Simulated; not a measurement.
Isomers of C10H14F2MnO4⁻ (quintet), relaxed with PBE-D4/def2-SVP; total energies from the program at PBE-QIDH/def2-TZVP.

| isomer | description | energy (Eh) |
| --- | --- | --- |
| A | trans-[MnF2(acac)2]- (C₁₀H₁₄F₂MnO₄⁻) | -2040.19105 |
| B | cis-[MnF2(acac)2]- (C10H14F2MnO4⁻) | -2040.18997 |

Correlated methods freeze 21 core orbitals; core or outer-core shells of Mn are correlated, in sets that lack core-valence functions. Single mean-field runs in def2-TZVP are fitted with def2-universal-jkfit.

Question: Work out the relative energies (1 Eh = 2625.5 kJ/mol) and the Boltzmann populations at 500 K from electronic energies alone (R = 8.314 J/mol/K).

Answer: ΔE: A 0.0, B 2.8 kJ/mol. RT = 4.16 kJ/mol. Factors exp(−ΔE/RT): A 1, B 0.51; sum 1.510. Populations: A 66.2 %, B 33.8 %. Zero-point energy, vibrational entropy and symmetry numbers are left out and can shift these; an error of 4 kJ/mol changes a ratio by a factor of 2.6. Over the other density-functional and correlated levels in def2 sets, the gap between A and B ranges from 1 to 6 kJ/mol.

Time and hardware: of two timed runs behind this (inputs of 31 atoms), the shorter took 13 s of wall time and the longer 14 s, on one NVIDIA H100 GPU, with 2 threads of AMD EPYC 7R13. The hosts and some GPUs were shared with other jobs. The program was a development build.
